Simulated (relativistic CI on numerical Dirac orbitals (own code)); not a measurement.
## Sensitivity of the levels of No LXXXVIII to α and to the nuclear radius

Method of calculation: Dirac-Coulomb-Breit CI, KLI orbitals optimised for each configuration, derivatives by finite differences, unscaled Slater integrals, QED left out (own radial code, finite nucleus).

CI space (outside the closed core [Ne]): 3s2 3p3, 3s2 3p2 3d, 3s 3p4, 3s2 3p 3d2, 3p5, 3s 3p3 3d, 3p3 3d2, 3s 3p2 3d2. Levels of other configurations are missing.

With x = (α/α₀)² − 1 an excitation energy changes as ω = ω₀ + qx; K = 2q/ω₀ is the relative enhancement. Terms are leading LS components, so labels can repeat. The field-shift factor is F = δν/δ⟨r²⟩ for the transition from the lowest level.

Lowest level 3s2 3p3 2P°_3/2.

```tsv
Level	ω₀ (cm⁻¹)	q (cm⁻¹)	K	F (GHz/fm²)
3s2 3p2 3d 2D_3/2	2851125	305200	0.214	332
3s2 3p2 3d 2D_5/2	5888289	3.329e+06	1.13	692
3s2 3p3 4S°_3/2	14150512	2.226e+07	3.15	-20700
3s2 3p3 2D°_5/2	14277145	2.222e+07	3.11	-20700
3s2 3p3 2P°_1/2	14474122	2.226e+07	3.08	-20700
3s 3p4 4P_5/2	16685611	2.315e+07	2.78	-118000
3s2 3p2 3d 4F_3/2	16877244	2.269e+07	2.69	-47700
3s2 3p2 3d 4F_5/2	16941609	2.252e+07	2.66	-24700
3s2 3p2 3d 4D_1/2	16969398	2.261e+07	2.66	-34200
3s 3p4 2S_1/2	17052956	2.297e+07	2.69	-85800
3s2 3p2 3d 2D_3/2	17057697	2.272e+07	2.66	-53800
3s2 3p2 3d 2G_7/2	17075336	2.246e+07	2.63	-20200
3s2 3p2 3d 2D_5/2	17501488	2.268e+07	2.59	-26700
```

At this charge energies of transitions that change n are usually good to better than 1 %, and those within a shell (Δn = 0) to a few per cent.
